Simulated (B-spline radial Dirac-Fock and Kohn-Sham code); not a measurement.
# Elastic scattering of 54.9 eV electrons by atomic neptunium

The computed values come from a radial finite-basis atomic code: relativistic (Dirac) partial waves in the static field of the Dirac-Fock atom with Furness-McCarthy exchange, without polarisation or absorption potentials. Below a few hundred eV the neglected polarisation potential matters, most of all at small angles.

```
θ (°)  dσ/dΩ (a₀²/sr)  Sherman function
    0             209             0.000
  0.5             208             0.000
    1             208             0.001
    2             205             0.002
    4             193             0.004
    8             154             0.008
   12             108             0.014
   16            66.5             0.023
   24            18.9             0.055
   32            4.07             0.089
   45           0.822            -0.357
   60           0.181            -0.823
   75           0.315             0.685
   90           0.159             0.817
  105           0.526            -0.446
  120            2.24            -0.142
  135            1.27            -0.079
  150           0.297             0.087
  165            5.59            -0.001
  180            10.1             0.000
```

**Question.** What integrated cross sections go with this distribution?

**Answer.** The total elastic cross section is 56.5 a₀², the first transport cross section 17.0 a₀² and the second, weighted with (3/2) sin²θ, 13.3 a₀². The mean deflection is ⟨1 − cos θ⟩ = 0.302, and 15 % of the collisions scatter beyond 90°.

On this grid of angles the cross section has minima near 60°, 90°, 150°, from interference among the few low partial waves with large phase shifts.

Phase shifts modulo π (rad) for κ = −1 to −5: 0.657, 1.113, 1.176, 0.347, 1.026.
